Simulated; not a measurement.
NbCp2Me(CH2) (C₁₂H₁₅Nb). The state is a triplet with charge 0. Geometry PBE-D4/def2-SVP, that of the neutral singlet; atoms count from 1.

```xyz
28

Nb   -0.1103   -0.1232   -0.0052
C     1.4074   -0.4549    1.8342
C     2.1990    0.0783    0.7638
C     2.2167   -0.8778   -0.2853
C     1.4348   -2.0015    0.1242
C     0.9511   -1.7511    1.4471
H     1.2189    0.0303    2.7988
H     2.6878    1.0601    0.7488
H     2.7297   -0.7674   -1.2461
H     1.2422   -2.8979   -0.4752
H     0.3426   -2.4277    2.0557
C    -2.0820    1.2146   -0.5061
C    -0.9557    2.0413   -0.8144
C    -0.2461    2.2863    0.3899
C    -0.9327    1.6116    1.4531
C    -2.0818    0.9682    0.9023
H    -2.8146    0.8378   -1.2280
H    -0.6821    2.4108   -1.8079
H     0.6782    2.8685    0.4873
H    -0.6512    1.6215    2.5123
H    -2.8243    0.3907    1.4622
C     0.3141   -0.0754   -2.2395
H    -0.6199    0.1311   -2.7984
H     0.6776   -1.0649   -2.5802
H     1.0676    0.6901   -2.5291
C    -1.4392   -1.6203   -0.1432
H    -2.5302   -1.4825   -0.2808
H    -1.1976   -2.6969   -0.0403
```

In the def2 sets Nb takes a core potential; there is no spin–orbit coupling. Single mean-field runs in def2-TZVP are fitted with def2-universal-jkfit. At PBE0-D4/def2-TZVP a singlet of charge 0 lies 2.31 eV below the triplet at the same geometry.

**Question.** Estimate the Mulliken populations from the PBE0/def2-TZVP orbitals of the program.

**Answer.** 
| atom | charge (e) | spin (α − β) | d electrons |
| --- | --- | --- | --- |
| Nb1 | 0.96 | 1.03 | 3.18 |
| C2 | -0.18 | -0.01 | – |
| C3 | -0.19 | -0.01 | – |
| C4 | -0.07 | -0.02 | – |
| C5 | -0.21 | 0.03 | – |
| C6 | -0.13 | 0.03 | – |
| H7 | 0.13 | 0.00 | – |
| H8 | 0.13 | 0.00 | – |
| H9 | 0.15 | 0.00 | – |
| H10 | 0.14 | 0.00 | – |
| H11 | 0.14 | 0.00 | – |
| C12 | -0.21 | 0.03 | – |
| C13 | -0.07 | -0.02 | – |
| C14 | -0.18 | -0.01 | – |
| C15 | -0.19 | -0.01 | – |
| C16 | -0.13 | 0.03 | – |
| H17 | 0.14 | 0.00 | – |
| H18 | 0.15 | 0.00 | – |
| H19 | 0.13 | 0.00 | – |
| H20 | 0.13 | 0.00 | – |
| H21 | 0.14 | 0.00 | – |
| C22 | -0.71 | -0.08 | – |
| H23 | 0.13 | 0.01 | – |
| H24 | 0.13 | 0.01 | – |
| H25 | 0.13 | 0.02 | – |
| C26 | -0.68 | 1.07 | – |
| H27 | 0.12 | -0.05 | – |
| H28 | 0.12 | -0.05 | – |
Mulliken values depend strongly on the basis.

**Question.** Where does the spin sit?

**Answer.** Summed by element: Nb 1.03, C 1.03, H -0.06, of 2 unpaired in all. Largest on single atoms: C26 1.07, Nb1 1.03, C22 -0.08.

**Question.** And the Mayer bond orders between heavy atoms (over 0.3)?

**Answer.** Nb1–C2 0.36 (2.41 Å); Nb1–C3 0.32 (2.44 Å); Nb1–C5 0.36 (2.44 Å); Nb1–C6 0.33 (2.43 Å); Nb1–C12 0.36 (2.43 Å); Nb1–C14 0.31 (2.45 Å); Nb1–C15 0.36 (2.41 Å); Nb1–C16 0.32 (2.43 Å); Nb1–C22 0.82 (2.27 Å); Nb1–C26 0.77 (2.01 Å); C2–C3 1.22 (1.43 Å); C2–C6 1.28 (1.43 Å); C3–C4 1.31 (1.42 Å); C4–C5 1.29 (1.43 Å); C5–C6 1.22 (1.43 Å); C12–C13 1.28 (1.43 Å); C12–C16 1.22 (1.43 Å); C13–C14 1.31 (1.42 Å); C14–C15 1.22 (1.43 Å); C15–C16 1.28 (1.43 Å).
